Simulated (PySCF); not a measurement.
# cis-Si(py)2Cl4: computed shieldings and shifts

cis-Si(py)2Cl4, C10H10Cl4N2Si, point group C2.

Bonds: Si1-N2, Si1-Cl13, Si1-N14, Si1-Cl25, Si1-Cl26, Si1-Cl27, N2-C3, N2-C7, C3-C4, C4-C5, C5-C6, C6-C7, N14-C15, N14-C19, C15-C16, C16-C17, C17-C18, C18-C19. C3 carries H8; C4 carries H9; C5 carries H10; C6 carries H11; C7 carries H12; C15 carries H20; C16 carries H21; C17 carries H22; C18 carries H23; C19 carries H24.

GIAO calculations in PySCF 2.14.0 with density-fitted response routines on the PBE0-D3(BJ)/def2-SVP structure: isolated species, non-relativistic, equivalent atoms averaged; basis pcSseg-1.

(1) Give the isotropic shieldings (ppm) with PBE0, wB97X-D.

(2) And the chemical shifts, against references computed in the same way?

(3) Which part of the shielding of Cl13/Cl25 depends on the functional?

Results:

(1) 
```
             atoms                          environment   PBE0  wB97X-D
         Cl13/Cl25                chlorine bonded to Si    648      663
         Cl26/Cl27                chlorine bonded to Si    683      698
               Si1          silicon bonded to 4 Cl, 2 N  479.3    482.3
            N2/N14           nitrogen bonded to 2 C, Si  -47.3    -47.6
     C3/C7/C15/C19             carbon bonded to C, N, H   27.1     25.3
            C5/C17              carbon bonded to 2 C, H   38.3     36.2
     C4/C6/C16/C18              carbon bonded to 2 C, H   57.6     57.1
    H8/H12/H20/H24  hydrogen on a carbon bonded to C, N  21.75    21.86
           H10/H22   hydrogen on a carbon bonded to 2 C  23.45    23.48
    H9/H11/H21/H23   hydrogen on a carbon bonded to 2 C  24.00    24.10
HOMO–LUMO gap (eV)                                    –   5.02     8.62
```

(2) 
```
         atoms  nucleus, reference    PBE0  wB97X-D
     Cl13/Cl25           35Cl, HCl     296      276
     Cl26/Cl27           35Cl, HCl     260      241
           Si1           29Si, TMS  -127.3   -129.3
        N2/N14            15N, NH3   313.0    311.5
 C3/C7/C15/C19            13C, TMS   157.3    159.3
        C5/C17            13C, TMS   146.1    148.4
 C4/C6/C16/C18            13C, TMS   126.8    127.5
H8/H12/H20/H24             1H, TMS    9.51     9.52
       H10/H22             1H, TMS    7.82     7.90
H9/H11/H21/H23             1H, TMS    7.26     7.28
```

(3) Diamagnetic: PBE0 1146, wB97X-D 1146 ppm; paramagnetic: PBE0 -498, wB97X-D -483 ppm. The diamagnetic part, set mainly by inner electrons, hardly moves; the paramagnetic part goes with low-lying magnetically allowed excitations and carries the spread.

The averaged H atoms aren't alike in the static structure (σ from 21 to 23 ppm); the average presumes fast exchange among these sites. Experimental scales use liquid or dissolved standards, which lie at an offset from isolated NH3 (liquid NH3: subtract about 20 ppm). Unscaled 15N shifts of sp2 nitrogen come out 20 to 40 ppm too high even then.

Wall time of the runs with 27 atoms in the input: PBE0/pcSseg-1 NMR shielding, 3.7 min; wB97X-D/pcSseg-1 NMR shielding, 3.8 min. They ran on 2 threads of Intel Xeon Platinum 8488C. This isn't a like-for-like benchmark. The hosts were shared with other jobs.
